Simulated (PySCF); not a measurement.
**SMILES CB(C)C1=C/C=C\C=C/C=C\1, C10H13B**

Molfile (atoms numbered from 1):
```
C10H13B
     RDKit          3D

 24 24  0  0  0  0  0  0  0  0999 V2000
   -2.4567   -1.4238   -0.6865 C   0  0  0  0  0  0  0  0  0  0  0  0
   -1.7560   -0.1146   -0.1633 B   0  0  0  0  0  0  0  0  0  0  0  0
   -2.5504    1.2435   -0.2505 C   0  0  0  0  0  0  0  0  0  0  0  0
   -0.3089   -0.1041    0.4556 C   0  0  0  0  0  0  0  0  0  0  0  0
    0.4065   -1.2515    0.5275 C   0  0  0  0  0  0  0  0  0  0  0  0
    1.7643   -1.4471    1.0390 C   0  0  0  0  0  0  0  0  0  0  0  0
    2.8758   -0.8095    0.6302 C   0  0  0  0  0  0  0  0  0  0  0  0
    2.9773    0.2572   -0.3699 C   0  0  0  0  0  0  0  0  0  0  0  0
    2.2902    1.4119   -0.3835 C   0  0  0  0  0  0  0  0  0  0  0  0
    1.3035    1.8454    0.6117 C   0  0  0  0  0  0  0  0  0  0  0  0
    0.2080    1.1751    0.9958 C   0  0  0  0  0  0  0  0  0  0  0  0
   -3.4787   -1.4847   -0.2730 H   0  0  0  0  0  0  0  0  0  0  0  0
   -1.9498   -2.3800   -0.4958 H   0  0  0  0  0  0  0  0  0  0  0  0
   -2.5970   -1.3281   -1.7787 H   0  0  0  0  0  0  0  0  0  0  0  0
   -1.9097    2.1014   -0.5099 H   0  0  0  0  0  0  0  0  0  0  0  0
   -2.9379    1.4617    0.7645 H   0  0  0  0  0  0  0  0  0  0  0  0
   -3.4198    1.2180   -0.9240 H   0  0  0  0  0  0  0  0  0  0  0  0
   -0.0843   -2.1757    0.1967 H   0  0  0  0  0  0  0  0  0  0  0  0
    1.8920   -2.2900    1.7300 H   0  0  0  0  0  0  0  0  0  0  0  0
    3.8335   -1.1735    1.0235 H   0  0  0  0  0  0  0  0  0  0  0  0
    3.7571    0.1185   -1.1291 H   0  0  0  0  0  0  0  0  0  0  0  0
    2.5526    2.1471   -1.1547 H   0  0  0  0  0  0  0  0  0  0  0  0
    1.4740    2.8401    1.0434 H   0  0  0  0  0  0  0  0  0  0  0  0
   -0.4419    1.6659    1.7316 H   0  0  0  0  0  0  0  0  0  0  0  0
  1  2  1  0
  2  3  1  0
  2  4  1  0
  4  5  2  0
  5  6  1  0
  6  7  2  0
  7  8  1  0
  8  9  2  0
  9 10  1  0
 10 11  2  0
 11  4  1  0
  1 12  1  0
  1 13  1  0
  1 14  1  0
  3 15  1  0
  3 16  1  0
  3 17  1  0
  5 18  1  0
  6 19  1  0
  7 20  1  0
  8 21  1  0
  9 22  1  0
 10 23  1  0
 11 24  1  0
M  END
```

Computed with PySCF, TDDFT CAM-B3LYP/def2-SVPD excited states, vertical, gas phase. Geometry: PBE0-D3(BJ)/def2-SVP.

(1) How strongly do the lowest singlets absorb one photon, and two photons of half the energy?

## Answers

(1) δ for parallel linear polarisation; σ at the peak of a Lorentzian of half width 0.1 eV, single beam; Ω is circular over linear.
| state | E (eV) | f | photon λ (nm) | δ (au) | σ (GM) | Ω | main |
| --- | --- | --- | --- | --- | --- | --- | --- |
| S1 | 3.61 | 0.014 | 686 | 68.6 | 0.33 | 0.71 | HOMO→LUMO 0.96 |
| S2 | 5.01 | 0.008 | 495 | 128 | 1.17 | 0.71 | HOMO→LUMO+1 0.54, HOMO−1→LUMO 0.36 |
| S3 | 5.34 | 0.171 | 465 | 459 | 4.79 | 0.68 | HOMO−1→LUMO 0.43, HOMO→LUMO+1 0.28 |
| S4 | 5.65 | 0.134 | 439 | 6.8 | 0.08 | 0.89 | HOMO−2→LUMO 0.41, HOMO−3→LUMO 0.24 |
| S5 | 5.79 | 0.167 | 428 | 71.3 | 0.88 | 1.28 | HOMO−3→LUMO 0.39, HOMO−2→LUMO 0.24 |
| S6 | 5.92 | 0.021 | 419 | 33.6 | 0.43 | 0.46 | HOMO−4→LUMO 0.70, HOMO−4→LUMO+1 0.14 |

The PySCF run behind this (24 atoms in its input) took 3.9 min of wall time on one thread of Arm Neoverse V1. The host was shared, so the time is rough.
